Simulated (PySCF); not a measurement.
F₅Si, charge -1. Atoms are numbered in the order given.

```xyz
6

F      0.0000     0.0000    -1.6953
Si     0.0000     0.0000     0.0000
F     -1.6618     0.0000     0.0000
F      0.8309    -1.4392     0.0000
F      0.8309     1.4392     0.0000
F      0.0000     0.0000     1.6953
```
Charge -1, spin multiplicity 1.

Coordinates come from a TPSSh-D3(BJ)/def2-SVPD optimisation.

These are PySCF with B3LYP/def2-SVPD values and carry that method's errors.

Mulliken values depend strongly on the basis, most of all with diffuse functions as here. Atomic charges (e):

```
atom  meta-Löwdin  Mulliken    IAO
----  -----------  --------  -----
F1          -0.58     -0.70  -0.60
Si2          1.82      2.46   1.89
F3          -0.55     -0.69  -0.56
F4          -0.55     -0.69  -0.56
F5          -0.55     -0.69  -0.56
F6          -0.58     -0.70  -0.60
```
